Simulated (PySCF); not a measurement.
`C=CO[SiH](F)F`. The calculation used PBE0-D3(BJ)/def2-SVP geometry optimisation, gas phase (PySCF 2.14.0).

```
atom  x, y, z in Å
C1     1.9658   -0.3874    0.0085
C2     0.7781    0.1984    0.1210
O3    -0.3324   -0.2862   -0.5031
Si4   -1.9051    0.0854   -0.2303
F5    -2.4632   -0.7329    1.0337
F6    -2.0138    1.6421    0.1621
H7     2.8300    0.0454    0.5127
H8     2.0929   -1.2960   -0.5836
H9     0.6241    1.1129    0.7060
H10   -2.6954   -0.2256   -1.4248
```

**Question.** Which two atoms are farthest apart?

**Answer.** H7···H10, 5.86 Å; the next longest distance is 5.38 Å.

**Question.** Work out the bond lengths C1=C2, C2–O3, O3–Si4, Si4–F6, Si4–H10 in Å.

**Answer.** For C1=C2 the difference vector is (-1.1877, 0.5858, 0.1125) Å, of length 1.3291 Å. C1=C2 1.329; C2–O3 1.363; O3–Si4 1.639; Si4–F6 1.609; Si4–H10 1.466 Å.

**Question.** How far apart are these pairs, which share no bond: C1···Si4, C2···Si4, C2···H8, F5···F6, H7···H9?

**Answer.** C1···Si4 3.907 Å (3 bonds apart); C2···Si4 2.708 Å (2 bonds apart); C2···H8 2.111 Å (2 bonds apart); F5···F6 2.569 Å (2 bonds apart); H7···H9 2.458 Å (3 bonds apart).

**Question.** What are the angles H7–C1–H8, C1–C2–H9, O3–Si4–F5, F6–Si4–H10?

**Answer.** From the scalar product of the two bond vectors; for H7–C1–H8 it is -0.5819 Å² over 1.0901 × 1.0919 Å², cos θ = -0.4889. H7–C1–H8 119.3°; C1–C2–H9 122.6°; O3–Si4–F5 110.4°; F6–Si4–H10 111.6°.

**Question.** What is the repulsion energy of the bare nuclei, Σ ZA·ZB/RAB?

**Answer.** 309.72 Eh over 45 pairs, with full nuclear charges and distances in bohr; the largest single term is 41.52 Eh (Si4 with F5).

**Question.** Where is the centre of mass (commonest isotopes), and what is the radius of gyration?

**Answer.** Mass 110.000 u; centre at (-0.981, 0.113, 0.082) Å; Rg = √(Σ m r²/M) = 1.808 Å. As Ia + Ib + Ic = 2 Σ m r², the three principal moments sum to 718.8 u·Å².

**Question.** How far are the heavy atoms from their best plane (unweighted least squares)?

**Answer.** 0.404 Å rms; C1 0.18, C2 0.26, O3 0.62, Si4 0.50, F5 0.41, F6 0.27 Å (magnitudes).

**Question.** Write the matrix of distances between heavy atoms (Å, lower triangle).

**Answer.** 
```
C1    0.000
C2    1.329  0.000
O3    2.357  1.363  0.000
Si4   3.907  2.708  1.639  0.000
F5    4.559  3.494  2.665  1.606  0.000
F6    4.470  3.143  2.643  1.609  2.569  0.000
```

No PBE0-D3(BJ)/def2-SVP frequencies stand behind this structure, so it isn't proved a minimum. The numbers are those of one conformer.

Timing: the PBE0-D3(BJ)/def2-SVP geometry optimisation behind this (10 atoms in its input) took 29 s (wall time) on one thread (processor not recorded).
